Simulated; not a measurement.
The numbers below are computed, except where a source is named.
All-electron atom: Fr II in [Xe] 4f14 5d10 6s1 6p6 5f1 (not the ground configuration). Level of theory: Dirac Kohn-Sham, RPBE, spin-unpolarised, spherical densities, finite nucleus; open shells fill j = l - 1/2 first; Fermi nuclear charge, rms radius 5.6951 fm (a radial shooting solver on a logarithmic mesh with Libxc functionals).

Normalised radial functions P(r) = r R(r) (large component), r in bohr:

```
   r/bohr * 6p1/2, o 5f5/2 (the largest magnitude, 0.834, reaches the edge; | marks zero, & curves that meet)
 0.001858                             &
 0.002198                             &
   0.0026                             o*
 0.003076                             o*
 0.003638                             o*
 0.004304                             o*
 0.005091                             o*
 0.006022                             o*
 0.007124                             o *
 0.008427                             o *
 0.009969                             o *
  0.01179                             o  *
  0.01384                             o  *
  0.01637                             o   *
  0.01937                             o   *
  0.02291                             o    *
   0.0271                             o    *
  0.03206                             o   *
  0.03792                             o   *
  0.04486                             o  *
  0.05306                             o*
  0.06277                            *o
  0.07425                          *  |o
  0.08784                        *    |o
   0.1039                       *     |o
   0.1219                       *     | o
   0.1442                         *   |  o
   0.1706                             *   o
   0.2018                             |   o*
   0.2388                             |    o  *
   0.2824                             |    o   *
   0.3341                             |   o *
   0.3952                             *  o
   0.4675                      *      |o
   0.5531                 *          o|
   0.6542               *         o   |
   0.7739                   *  o      |
   0.9155                    o       *|
    1.074                   o         |        *
    1.271                  o          |                  *
    1.503                 o           |                        *
    1.778                 o           |                          *
    2.104                 o           |                        *
    2.489                 o           |                   *
    2.944                 o           |            *
    3.482                  o          |       *
    4.119                  o          |   *
    4.873                  o          | *
    5.765                   o         |*
    6.819                   o         *
    8.002                    o        *
    9.466                      o      *
     11.2                        o    *
    13.25                          o  *
    15.67                           o *
    18.54                            o*
    21.93                             &
```

6p1/2: eigenvalue -24.988 eV, 4 radial nodes at r = 0.0574, 0.169, 0.399, 0.935 bohr, <r> = 1.99 bohr, 90 % of the charge inside 2.88 bohr. 5f5/2: eigenvalue -2.350 eV, 1 radial node at r = 0.501 bohr, <r> = 5.37 bohr, 90 % of the charge inside 9.96 bohr.

Run time: the calculation behind this took 0.23 s on one thread of Arm Neoverse V2. The host was shared with other jobs.
